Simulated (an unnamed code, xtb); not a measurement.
## Relative energy of two structures of C3H9AlSSi

Structure X: a singlet given by its coordinates. Structure Y: `C/C=[CH]\[AlH][S][SiH3]`, a singlet. Both are isolated molecules in the gas phase, relaxed with r2SCAN-D4/def2-SVP; the shapes shown needn't be the lowest conformers.

X (Å):

```yaml
atoms:
  - { symbol: C, position_ang: [-0.3108, 0.6279, 0.5272] }
  - { symbol: C, position_ang: [1.0924, 1.0444, 0.2061] }
  - { symbol: C, position_ang: [0.8518, -0.4093, 0.4935] }
  - { symbol: Al, position_ang: [-1.1929, -1.8101, 1.0912] }
  - { symbol: S, position_ang: [-2.6690, -1.2902, -0.5248] }
  - { symbol: Si, position_ang: [-1.6644, 0.5643, -0.7925] }
  - { symbol: H, position_ang: [-0.3279, -3.1180, 0.8467] }
  - { symbol: H, position_ang: [-1.4550, -1.2833, 2.5659] }
  - { symbol: H, position_ang: [-2.5515, 1.7540, -0.6389] }
  - { symbol: H, position_ang: [-0.9762, 0.6409, -2.1188] }
  - { symbol: H, position_ang: [-0.6446, 0.8945, 1.5387] }
  - { symbol: H, position_ang: [1.6363, 1.6193, 0.9610] }
  - { symbol: H, position_ang: [1.3268, 1.3104, -0.8296] }
  - { symbol: H, position_ang: [1.2444, -0.8022, 1.4393] }
  - { symbol: H, position_ang: [0.9303, -1.0972, -0.3572] }
```

Close contacts (Å): C1–C2 1.50, C1–C3 1.56, C1–Si6 1.89, C2–C3 1.50, C3–Al4 2.55, Al4–S5 2.25, S5–Si6 2.13, C1–H11 1.10, C2–H12 1.09, C2–H13 1.09, C3–H14 1.10, C3–H15 1.10, Al4–H7 1.59, Al4–H8 1.59, Si6–H9 1.49, Si6–H10 1.50.

Y (Å):

```xyz
15

C     0.9383   -0.3208   -0.6069
C     1.5483   -1.1986    0.4371
C     0.9767   -1.5884    1.5979
Al   -0.8033   -1.1911    2.2649
S    -1.7479    0.7979    2.2763
Si   -0.1868    2.1982    1.7895
H     1.5492    0.5847   -0.7696
H    -0.0856   -0.0038   -0.3489
H     0.8993   -0.8399   -1.5805
H     2.5627   -1.5549    0.1934
H     1.5907   -2.2709    2.2091
H    -1.7263   -2.3014    2.9145
H    -0.3829    3.3967    2.6540
H     1.1675    1.6224    2.0356
H    -0.2829    2.6228    0.3615
```

Task: Estimate which is lower in electronic energy at CCSD(T)/def2-SVP + ΔMP2/def2-TZVPP, and by roughly how much.

Result: The CCSD(T)/def2-SVP + ΔMP2/def2-TZVPP calculation puts structure Y lower, by 5.8 kcal/mol.

How the difference moves with the method:

| level | geometry | E(Y) − E(X) (kcal/mol) | departure from the last row (kcal/mol) | job, with rough time for the two |
| --- | --- | --- | --- | --- |
| r2SCAN-D4/def2-SVP | r2SCAN-D4/def2-SVP | −3.9 | +1.9 | optimisation, 90 s |
| HF/def2-SVP | r2SCAN-D4/def2-SVP | −12.5 | −6.6 | part of the CCSD(T) run |
| MP2/def2-SVP | r2SCAN-D4/def2-SVP | −3.2 | +2.6 | part of the CCSD(T) run |
| CCSD(T)/def2-SVP | r2SCAN-D4/def2-SVP | −7.3 | −1.4 | single point |
| CCSD(T)/def2-SVP + ΔMP2/def2-TZVPP | r2SCAN-D4/def2-SVP | −5.8 |  | single point, 51 s |

None of the levels shown reverses the order. The largest departure from CCSD(T)/def2-SVP + ΔMP2/def2-TZVPP is that of HF/def2-SVP, 6.6 kcal/mol. Levels run at GFN2-xTB geometries aren't shown. The last row adds to CCSD(T) the change of the MP2 difference between the two basis sets, here +1.4 kcal/mol.

With thermal terms from frequencies at re-optimised GFN2-xTB minima (ideal gas, soft modes damped towards free rotors, one conformer each, 298.15 K, 1 atm): the zero-point term adds −1.1 kcal/mol; ΔH is −5.9 and ΔG −9.0 kcal/mol.

The correlated steps freeze 18 core orbitals. Run with the unnamed code, xtb 6.7.1; the last row on 4 threads of Intel(R) Xeon(R) Platinum 8175M CPU @ 2.50GHz (Skylake/Cascade Lake) on a shared host.
